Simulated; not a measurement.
## Molecular dynamics of H7N3Si

input.yaml

```yaml
crystal:
  periodic: [false, false, false]
  atoms:
    - { symbol: Si, position_ang: [0.046327, -0.013894, -0.011675] }
    - { symbol: H, position_ang: [0.005386, -0.031648, 1.37272] }
    - { symbol: "N", position_ang: [1.72315, 0.26064, -0.6324] }
    - { symbol: H, position_ang: [2.258135, -0.563805, -0.352511] }
    - { symbol: H, position_ang: [1.53942, 0.226495, -1.669739] }
    - { symbol: "N", position_ang: [-1.169088, 1.37519, -0.39718] }
    - { symbol: H, position_ang: [-1.008852, 1.659529, -1.380218] }
    - { symbol: H, position_ang: [-0.820052, 2.235831, 0.10443] }
    - { symbol: "N", position_ang: [-0.574379, -1.663156, -0.543585] }
    - { symbol: H, position_ang: [-1.546535, -1.769682, -0.193804] }
    - { symbol: H, position_ang: [-0.750728, -1.425916, -1.544291] }
basis:
  gaussian: { orbitals: STO-3G }
hamiltonian:
  xc: pbe
  dispersion: d4
md:
  timestep: 0.5
  n_steps: 250
  ensemble: nvt_langevin
  temperature: 3000.0
  initial_velocities: maxwell_boltzmann
  seed: 28215
  friction: 0.05
```

Command:

```bash
$ dft run input.yaml --threads 1 --pin off --max-ram 2048MiB --backend cpu --events-out ev --progress --plain --runs-dir out
```

It goes on from the last frame of an earlier run, with new velocities.

Output, in part (step lines, the closing report, with atoms numbered from 0):

```
md step     0: t =     0.00 fs  T =  2727.3 K  F+E_penalty+E_count = -12301.02374653 eV  E_kin = 3.877800 eV  (22 SCF iters)
[... lines left out ...]
Total energy: -12299.05925466 eV, -451.9820910070 hartree
Atom 0 at     0.097552     0.082040    -0.056316 Å, force     5.929305    -4.262889    -1.589491 eV/Å
Atom 1 at     0.379255     1.322149     0.803113 Å, force    -0.195670    -1.539251    -0.621010 eV/Å
Atom 2 at     1.647420    -0.454601    -1.296264 Å, force    -4.190620     3.794019    -0.223957 eV/Å
Atom 3 at     2.308304    -0.966210    -0.804289 Å, force     3.117105    -2.562135     2.794937 eV/Å
Atom 4 at     1.655775    -0.918967    -2.259514 Å, force    -1.379895     0.489573     0.749772 eV/Å
Atom 5 at    -0.935882     0.621036    -1.245254 Å, force    -1.070610     0.285024    -1.000161 eV/Å
Atom 6 at    -1.679268     0.138453    -1.764773 Å, force    -0.274304    -0.848746    -0.361870 eV/Å
Atom 7 at    -1.336352     1.460790    -0.875731 Å, force    -1.517935     2.434156     0.221847 eV/Å
Atom 8 at     0.154088    -1.592617     0.818415 Å, force    -0.044656     3.380754     2.459673 eV/Å
Atom 9 at    -0.494803    -1.600645     1.701898 Å, force     0.538645    -0.029817    -0.984571 eV/Å
Atom 10 at    -0.210536    -2.360030     0.249633 Å, force    -0.911365    -1.140687    -1.445169 eV/Å
Dipole moment:    -0.831169    -0.085314     0.226823 e Å
```

The steps, from the saved trajectory:

```tsv
time (fs)	T (K)	potential energy less start (eV)
0	2727	0.000
4	2749	1.281
8	2812	3.619
12	1981	3.352
16	3232	1.788
20	3143	2.160
24	2220	4.130
28	2791	4.563
32	2316	4.145
36	2617	3.860
40	2942	3.406
44	2349	4.882
48	2312	4.847
52	2312	3.583
56	2958	3.358
60	2220	3.490
64	3259	2.337
68	2951	3.395
72	3831	2.699
76	2820	3.275
80	3926	2.215
84	3003	2.807
88	3248	3.468
92	2998	4.155
96	2718	4.065
100	4352	3.618
104	4264	4.772
108	3606	5.079
112	3630	4.981
116	4754	2.508
120	3301	3.428
124	2609	2.552
```

The run went to its last step. The mean temperature of the second half is 15 % above the set value. A run of 0.12 ps of so small a system gives no equilibrium averages. Limits of this set-up: minimal basis.

The same pairs are bonded in the first frame and the last. Pairs count as bonded within 1.25 times the sum of covalent radii (0.12 Å more for H–H).

Last frame:

```xyz
11
Properties=species:S:1:pos:R:3
Si 0.098 0.082 -0.056
H 0.379 1.322 0.803
N 1.647 -0.455 -1.296
H 2.308 -0.966 -0.804
H 1.656 -0.919 -2.260
N -0.936 0.621 -1.245
H -1.679 0.139 -1.765
H -1.336 1.461 -0.876
N 0.154 -1.593 0.818
H -0.495 -1.601 1.702
H -0.210 -2.360 0.250
```

Time of the run: 3 min on 1 thread of AMD EPYC 9R45 96-Core Processor (Zen 5) (shared host), peak memory 0.11 GiB.
